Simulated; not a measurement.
The numbers below are computed, except where a source is named.
All-electron atom: the astatine ion At+ in [Hg] 6p4. Level of theory: Dirac Kohn-Sham, LDA (Slater exchange, Perdew-Zunger correlation), spin-unpolarised, spherical densities, finite nucleus; open shells are shared between the two j in proportion to 2j + 1; Fermi nuclear charge, rms radius 5.5391 fm (a radial shooting solver on a logarithmic mesh with Libxc functionals).

Normalised radial functions P(r) = r R(r) (large component), r in bohr:

```
   r/bohr * 5d3/2, o 6p3/2 (the largest magnitude, 1.08, reaches the edge; | marks zero, & curves that meet)
 0.002314                             &
 0.002694                             &
 0.003112                             &
 0.003623                             &
 0.004217                             &
  0.00491                             &
 0.005715                             &
 0.006654                             &
 0.007746                             *o
 0.009018                             *o
   0.0105                             *o
  0.01222                             *o
  0.01423                             *o
  0.01656                             |*o
  0.01928                             |*o
  0.02245                             |*o
  0.02613                             | *o
  0.03042                             | *o
  0.03542                             |  &
  0.04123                             |  o*
    0.048                             | o  *
  0.05588                             |o     *
  0.06505                             o       *
  0.07513                            o|        *
  0.08746                           o |         *
   0.1018                          o  |         *
   0.1185                         o   |       *
    0.138                         o   |     *
   0.1606                          o  | *
    0.187                          * o|
   0.2177                     *       | o
   0.2535                 *           |   o
   0.2951               *             |     o
   0.3435                *            |    o
   0.3999                    *        |  o
   0.4655                           * o
    0.542                         o   |      *
   0.6309                     o       |              *
   0.7345                    o        |                     *
   0.8551                      o      |                         *
   0.9954                         o   |                          *
    1.159                             | o                      *
    1.349                             |       o           *
    1.571                             |            o *
    1.814                             |          *    o
    2.112                             |      *          o
    2.458                             |   *            o
    2.862                             | *            o
    3.332                             |*          o
    3.878                             *        o
    4.515                             *     o
    5.256                             *  o
    6.119                             * o
    7.124                             *o
    8.293                             &
```

5d3/2: eigenvalue -50.847 eV, 2 radial nodes at r = 0.171, 0.483 bohr, <r> = 1.10 bohr, 90 % of the charge inside 1.64 bohr. 6p3/2: eigenvalue -13.782 eV, 4 radial nodes at r = 0.0687, 0.194, 0.457, 1.10 bohr, <r> = 2.56 bohr, 90 % of the charge inside 3.76 bohr.

Run time: the run behind this took 0.21 s of wall time on one thread of Arm Neoverse N1. The host was shared with other jobs.
